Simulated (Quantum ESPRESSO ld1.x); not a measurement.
The radium ion Ra4+, configuration [Hg] 6p4 (the NIST ground configuration).

Calculated with ld1.x of Quantum ESPRESSO 7.5: scalar-relativistic Kohn-Sham, LDA (Slater exchange, Perdew-Zunger correlation), spin-polarised, spherical densities, point nucleus; open shells are filled with parallel spins first.

Energy parts (hartree):
total: -24958.086
kinetic: 28870.249
electron-nucleus: -62689.356
Hartree: 9283.431
exchange-correlation: -422.410

Orbitals (lengths in bohr, moments of r in powers of bohr; <r^-3> diverges for s and p1/2; r(max) is where P^2 peaks; r(90%) holds 90 % of the orbital's charge):
| orbital | occ. | eigenvalue (hartree) | <r> | r(90%) | <r^-3> | r(max) |
|---|---|---|---|---|---|---|
| 1s up | 1 | -3829.41 | 0.01456 | 0.0268 | - | 0.0088 |
| 1s down | 1 | -3829.41 | 0.01456 | 0.0268 | - | 0.0088 |
| 2s up | 1 | -704.944 | 0.06119 | 0.0954 | - | 0.051 |
| 2s down | 1 | -704.942 | 0.06119 | 0.0954 | - | 0.051 |
| 2p up | 3 | -594.147 | 0.05641 | 0.0922 | 39410 | 0.044 |
| 2p down | 3 | -594.145 | 0.05641 | 0.0922 | 39410 | 0.044 |
| 3s up | 1 | -175.899 | 0.1579 | 0.232 | - | 0.146 |
| 3s down | 1 | -175.898 | 0.1579 | 0.232 | - | 0.146 |
| 3p up | 3 | -144.793 | 0.1612 | 0.241 | 9392 | 0.148 |
| 3p down | 3 | -144.791 | 0.1612 | 0.241 | 9392 | 0.148 |
| 3d up | 5 | -115.975 | 0.1463 | 0.226 | 1084 | 0.120 |
| 3d down | 5 | -115.973 | 0.1463 | 0.226 | 1084 | 0.120 |
| 4s up | 1 | -44.1730 | 0.3440 | 0.492 | - | 0.327 |
| 4s down | 1 | -44.1702 | 0.3440 | 0.492 | - | 0.327 |
| 4p up | 3 | -33.9974 | 0.3690 | 0.533 | 2409 | 0.346 |
| 4p down | 3 | -33.9944 | 0.3690 | 0.533 | 2409 | 0.346 |
| 4d up | 5 | -23.1498 | 0.3844 | 0.570 | 250.6 | 0.352 |
| 4d down | 5 | -23.1466 | 0.3844 | 0.570 | 250.7 | 0.352 |
| 4f up | 7 | -11.4169 | 0.3877 | 0.605 | 54.37 | 0.307 |
| 4f down | 7 | -11.4135 | 0.3876 | 0.605 | 54.38 | 0.307 |
| 5s up | 1 | -10.2967 | 0.7306 | 1.03 | - | 0.688 |
| 5s down | 1 | -10.2896 | 0.7305 | 1.03 | - | 0.688 |
| 5p up | 3 | -7.24475 | 0.8246 | 1.18 | 532.2 | 0.764 |
| 5p down | 3 | -7.23675 | 0.8241 | 1.18 | 532.6 | 0.764 |
| 5d up | 5 | -3.91704 | 0.9922 | 1.45 | 42.83 | 0.882 |
| 5d down | 5 | -3.90352 | 0.9893 | 1.45 | 43.07 | 0.882 |
| 6s up | 1 | -2.60952 | 1.621 | 2.29 | - | 1.50 |
| 6s down | 1 | -2.56414 | 1.617 | 2.29 | - | 1.50 |
| 6p up | 3 | -1.86822 | 1.933 | 2.74 | 91.81 | 1.77 |
| 6p down | 1 | -1.81861 | 1.937 | 2.76 | 91.88 | 1.77 |

The highest occupied level is 6p down at -49.487 eV. Summed over all electrons, <r^2> = 45.34 bohr^2, which gives a Langevin (diamagnetic) susceptibility term of -35.9 x 10^-6 cm^3/mol. For comparison, the ionisation energy in NIST's Atomic Spectra Database is 53 eV (theoretical). In exact Kohn-Sham theory the highest level is minus the ionisation energy, but local and semilocal functionals leave it too shallow, through self-interaction and a potential that decays too fast; potentials with the right tail come closer.

Beside tabulated values, note that scalar-relativistic runs lack spin-orbit coupling.

Timing: the run behind this took 0.92 s on one thread (processor not recorded).
